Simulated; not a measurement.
`C=N[SiH2]Br` + H₂ → `[SiH3]Br` + `C=N` at 500 K and 1 bar (hydrogenolysis of the Si–N bond).

Program: an electronic-structure code. Geometries: PBE0-D4/def2-TZVP. ΔE: electronic, gas phase. CCSD(T)/CBS adds triple-zeta CCSD(T) − MP2 to the extrapolated MP2 energy (def2 sets, frozen cores). This one scheme is used for every species. For Br outer-core shells are correlated without core-valence functions, which leaves a few kJ/mol of doubt a bond. Scalar relativity is left out up to krypton. Each species was taken in one conformer, which may not be the lowest.

```
      species  CCSD(T)/CBS energy (Eh)  H − E (kJ/mol)  S (J/(mol·K))
`C=N[SiH2]Br`              -2957.59030           166.0          378.4
           H₂                 -1.17544            41.0          145.5
   `[SiH3]Br`              -2864.23411            91.6          294.2
        `C=N`                -94.52360           124.2          249.5
```

H − E and S are ideal-gas, rigid-rotor, harmonic terms from PBE0-D4/def2-TZVP, for one conformer and one mirror image of each species. For small species the MP2-based limit differs from directly extrapolated CCSD(T) by up to some mEh (0.8 for H₂); such offsets cancel only in part. 1 Eh = 2625.50 kJ/mol, R = 8.31446 J/(mol·K).

Task: By hand: ΔE, ΔH, ΔS and ΔG.

Result: ΔE = (-2864.23411) + (-94.52360) − (-2957.59030) − (-1.17544) = 0.00803 Eh = 21.1 kJ/mol. Δ(H − E) = 91.6 + 124.2 − 166.0 − 41.0 = 8.8, so ΔH = 29.9 kJ/mol. ΔS = 294.2 + 249.5 − 378.4 − 145.5 = 19.8 J/(mol·K). ΔG = 29.9 − 500 × (19.8)/1000 = 20.0 kJ/mol.

Task: By hand: the equilibrium constant, and the temperature at which ΔG would vanish if ΔH and ΔS stayed fixed.

Result: log₁₀ K = −ΔG/(RT ln 10) = -2.1. ΔG = 0 at ΔH/ΔS = 1510 K, though so small a ΔS makes that figure unsure.

ΔH outweighs TΔS. A doubt of 5 kJ/mol in ΔE shifts log₁₀ K by 0.5 here. Other conformers and mirror images would add mixing entropy, several J/(mol·K) or more a flexible species. These are equilibria of isolated gas molecules and say nothing of rates. Largest T1 diagnostic: 0.012 (customary marks: 0.02 for closed shells, 0.045 for open ones).

Wall-clock times of runs on species here (2 to 8 atoms): PBE0-D4/def2-TZVP relaxation (4 runs), 0.15 to 18 s each; PBE0-D4/def2-TZVP vibrational analysis (4 runs), 0.15 to 72 s each. They ran on 2 to 4 threads of Arm Neoverse V1 or Arm Neoverse V2 (where recorded). Some hosts were shared, and the program was a development build.
